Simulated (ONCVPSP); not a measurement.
Logarithmic derivatives: Al (Z = 13), ONCV

| Item | Value |
| --- | --- |
| Element | Al (Z = 13) |
| Generator | ONCVPSP 4.0.1 |
| Type | optimised norm-conserving Vanderbilt (ONCV) |
| Functional | LDA (Perdew-Wang 92) |
| Relativity | fully relativistic |
| Frozen core | [Ne] |
| Valence charge | 3 |
| Reference configuration | 3s1 (charge +2) |
| Partial waves | 3s: rc 1.95 bohr, ncon 3, nbas 7, qcut 3.2 1/bohr, 1 projector; p scattering state at 0.08 Ha: rc 1.55 bohr, ncon 4, nbas 7, qcut 5 1/bohr, 2 projectors, debl 3.3 Ha; d scattering state at 0.41 Ha: rc 1.45 bohr, ncon 4, nbas 7, qcut 7.5 1/bohr, 2 projectors, debl 1.3 Ha |
| Local potential | polynomial inside 1.35 bohr (lpopt 5, dvloc0 -1 Ha) |
| Core correction | none |

Open shells are filled in proportion to 2j + 1.

In the p channel the program set the typed energies aside and used 0.050, 3.350 Ha (j = l + 1/2; the other j can differ).

The phase is arctan(r·R′/R) of the radial function R(r), unwrapped; energies in Ha, scanned from -2 to 5 Ha. A pole is an energy at which the radial function vanishes at the test radius. The pseudo phase is shifted by a multiple of π to meet the all-electron one at the reference energy, and phase errors are pseudo minus all-electron; the curves can meet again beyond the range given. Levels narrower than the energy grid can be missing from the lists of poles.

```
channel  radius (bohr)  reference energy (Ha)  poles, all-electron  poles, pseudo  unbroken range about the reference energy with phases within 0.05 rad  phase error 1 Ha above the reference energy (rad)
      s           1.99                  -0.88                 0.80    -0.14, 1.29                                                             below -0.3                                             -2.954
   p3/2           1.57                   0.05                 3.28           3.28                                                             above -1.5                                             -0.003
   p1/2           1.57                   0.05                 3.27           3.26                                                              below 4.8                                             -0.012
   d5/2           1.47                   0.41                 3.19           3.19                                                        the whole range                                             +0.000
   d3/2           1.47                   0.41                 3.19           3.18                                                        the whole range                                             +0.000
```

Note: no bound ghost flagged; GHOST(+) flagged for s at 0.59 eV.

Phases in the d5/2 channel:

```json
{"E (Ha)": "-1.98", "all-electron": "1.026", "pseudo": "1.026"}
{"E (Ha)": "-1.62", "all-electron": "0.942", "pseudo": "0.942"}
{"E (Ha)": "-1.26", "all-electron": "0.820", "pseudo": "0.820"}
{"E (Ha)": "-0.90", "all-electron": "0.638", "pseudo": "0.638"}
{"E (Ha)": "-0.54", "all-electron": "0.357", "pseudo": "0.357"}
{"E (Ha)": "-0.18", "all-electron": "-0.043", "pseudo": "-0.043"}
{"E (Ha)": "0.18", "all-electron": "-0.482", "pseudo": "-0.482"}
{"E (Ha)": "0.54", "all-electron": "-0.830", "pseudo": "-0.830"}
{"E (Ha)": "0.90", "all-electron": "-1.061", "pseudo": "-1.061"}
{"E (Ha)": "1.26", "all-electron": "-1.214", "pseudo": "-1.214"}
{"E (Ha)": "1.62", "all-electron": "-1.320", "pseudo": "-1.320"}
{"E (Ha)": "1.98", "all-electron": "-1.399", "pseudo": "-1.399"}
{"E (Ha)": "2.34", "all-electron": "-1.460", "pseudo": "-1.460"}
{"E (Ha)": "2.70", "all-electron": "-1.511", "pseudo": "-1.511"}
{"E (Ha)": "3.06", "all-electron": "-1.556", "pseudo": "-1.556"}
{"E (Ha)": "3.42", "all-electron": "-1.597", "pseudo": "-1.598"}
{"E (Ha)": "3.78", "all-electron": "-1.638", "pseudo": "-1.639"}
{"E (Ha)": "4.14", "all-electron": "-1.681", "pseudo": "-1.683"}
{"E (Ha)": "4.50", "all-electron": "-1.730", "pseudo": "-1.732"}
{"E (Ha)": "4.86", "all-electron": "-1.788", "pseudo": "-1.792"}
```

Timing: the ONCVPSP run behind this needed 4.6 s of wall time on one thread (processor not recorded).
